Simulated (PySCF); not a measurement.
Two species compared at the same levels of theory.

First species: C6H9NS.
SMILES: `CC(C)c1ccsn1`

Second species: C₆H₅FN₂.
Numbering: `[CH3:1]/[C:2]([C:3]#[N:4])=[C:5](\[C:6]#[N:7])[CH2:8][F:9]` (hydrogens: H10, H11, H12 on C1; H13, H14 on C8)

Levels: PBE0/def2-SVPD for dipole moment, HOMO energy, LUMO energy, HOMO–LUMO gap, static isotropic polarisability and electronic spatial extent ⟨r²⟩ about the centre of nuclear charge; TDDFT PBE0/def2-SVPD for lowest singlet excitation; TDA PBE0/def2-SVPD for lowest triplet excitation (Tamm–Dancoff); GFN2-xTB for rotational constant A and rotational constant C. Geometries: GFN2-xTB. Each structure is a single optimised conformer of the isolated species, non-relativistic unless stated. Electronic properties by PySCF.

Dipoles, sizes and rotational constants follow the conformer. The torsions of the flexible species, by atom-mapped SMILES:
- `[CH3:1][CH:2]([CH3:3])[c:4]1[cH:5][cH:6][s:7][n:8]1`: C1–C2–C4–C5 -61°
- `[CH3:1]/[C:2]([C:3]#[N:4])=[C:5](\[C:6]#[N:7])[CH2:8][F:9]`: C2–C5–C8–F9 117°

| property | column X | column Y |
| --- | --- | --- |
| dipole moment | 2.24 D | 2.08 D |
| HOMO energy | -7.29 eV | -8.70 eV |
| LUMO energy | -0.80 eV | -3.04 eV |
| HOMO–LUMO gap | 6.49 eV | 5.66 eV |
| lowest singlet excitation | 5.68 eV | 5.36 eV |
| lowest triplet excitation (Tamm–Dancoff) | 4.15 eV | 3.09 eV |
| static isotropic polarisability | 93.5 au | 83.1 au |
| electronic spatial extent ⟨r²⟩ about the centre of nuclear charge | 1226 bohr² | 1246 bohr² |
| rotational constant A | 3.974 GHz | 2.101 GHz |
| rotational constant C | 1.043 GHz | 0.865 GHz |

Which column belongs to which species?

Column X is the first species and column Y the second. The first has 17 atoms and 68 electrons, the second 14 and 64.

How does each property change from the first species to the second?

dipole moment -0.16 D; HOMO energy -1.41 eV; LUMO energy -2.24 eV; HOMO–LUMO gap -0.83 eV; lowest singlet excitation -0.32 eV; lowest triplet excitation (Tamm–Dancoff) -1.06 eV; static isotropic polarisability -10.4 au; electronic spatial extent ⟨r²⟩ about the centre of nuclear charge +20 bohr²; rotational constant A -1.873 GHz; rotational constant C -0.178 GHz.

On the first: The vertical singlet–triplet gap S1 − T1 is 1.53 eV (TDDFT singlet less Tamm–Dancoff triplet; S1: HOMO−2→LUMO, weight 0.97; T1: HOMO→LUMO, weight 0.53, beside HOMO−1→LUMO, weight 0.42).

On the second: The 6 singlets span 5.36 to 6.85 eV, and their oscillator strengths add up to 0.47. The vertical singlet–triplet gap S1 − T1 is 2.27 eV (TDDFT singlet less Tamm–Dancoff triplet; S1: HOMO→LUMO, weight 0.94; T1: HOMO→LUMO, weight 0.96).

Run times: of two timed runs behind this (TDDFT PBE0/def2-SVPD; inputs of 14 to 17 atoms), the shorter took 61 s of wall time and the longer 71 s, on one thread of Arm Neoverse N1 (where recorded). Some hosts were shared, so the times are rough.
